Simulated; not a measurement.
The ruthenium ion Ru25+, 19 electrons, occupied as [Ar] 3d1 (the NIST ground configuration).

Method: scalar-relativistic Kohn-Sham, BLYP, spin-polarised, spherical densities, point nucleus; open shells are filled with parallel spins first (spin-orbit coupling, left out, can overturn this in heavy ions); computed with a radial shooting solver on a logarithmic mesh with Libxc functionals.

Energy parts (eV):
total: -112447.898
kinetic: 116670.995
electron-nucleus: -249324.814
Hartree: 22865.414
exchange-correlation: -2659.493

Orbitals (lengths in bohr, moments of r in powers of bohr):
[
 {"orbital": "1s up", "occ.": "1", "eigenvalue (eV)": "-23039.42", "<r>": "0.03344"},
 {"orbital": "1s down", "occ.": "1", "eigenvalue (eV)": "-23039.39", "<r>": "0.03344"},
 {"orbital": "2s up", "occ.": "1", "eigenvalue (eV)": "-4239.383", "<r>": "0.1446"},
 {"orbital": "2s down", "occ.": "1", "eigenvalue (eV)": "-4236.402", "<r>": "0.1445"},
 {"orbital": "2p up", "occ.": "3", "eigenvalue (eV)": "-3916.314", "<r>": "0.1259"},
 {"orbital": "2p down", "occ.": "3", "eigenvalue (eV)": "-3914.085", "<r>": "0.1259"},
 {"orbital": "3s up", "occ.": "1", "eigenvalue (eV)": "-1468.136", "<r>": "0.3669"},
 {"orbital": "3s down", "occ.": "1", "eigenvalue (eV)": "-1464.595", "<r>": "0.3672"},
 {"orbital": "3p up", "occ.": "3", "eigenvalue (eV)": "-1363.596", "<r>": "0.3586"},
 {"orbital": "3p down", "occ.": "3", "eigenvalue (eV)": "-1359.912", "<r>": "0.3590"},
 {"orbital": "3d up", "occ.": "1", "eigenvalue (eV)": "-1217.734", "<r>": "0.3220"},
 {"orbital": "3d down", "occ.": "0", "eigenvalue (eV)": "-1213.238", "<r>": "0.3225"},
 {"orbital": "4s up", "occ.": "0", "eigenvalue (eV)": "-729.2175", "<r>": "0.7269"},
 {"orbital": "4s down", "occ.": "0", "eigenvalue (eV)": "-727.9337", "<r>": "0.7280"},
 {"orbital": "4p up", "occ.": "0", "eigenvalue (eV)": "-688.1749", "<r>": "0.7335"},
 {"orbital": "4p down", "occ.": "0", "eigenvalue (eV)": "-686.8930", "<r>": "0.7348"}
]

The highest occupied level is 3d up at -1217.7 eV. Summed over all electrons, <r^2> = 1.486 bohr^2, which gives a Langevin (diamagnetic) susceptibility term of -1.18 x 10^-6 cm^3/mol. For comparison, the ionisation energy in NIST's Atomic Spectra Database is 1253 eV (theoretical). In exact Kohn-Sham theory the highest level is minus the ionisation energy, but local and semilocal functionals leave it too shallow, through self-interaction and a potential that decays too fast; potentials with the right tail come closer.

Timing: the run behind this took 0.13 s (wall time) on one thread (processor not recorded).
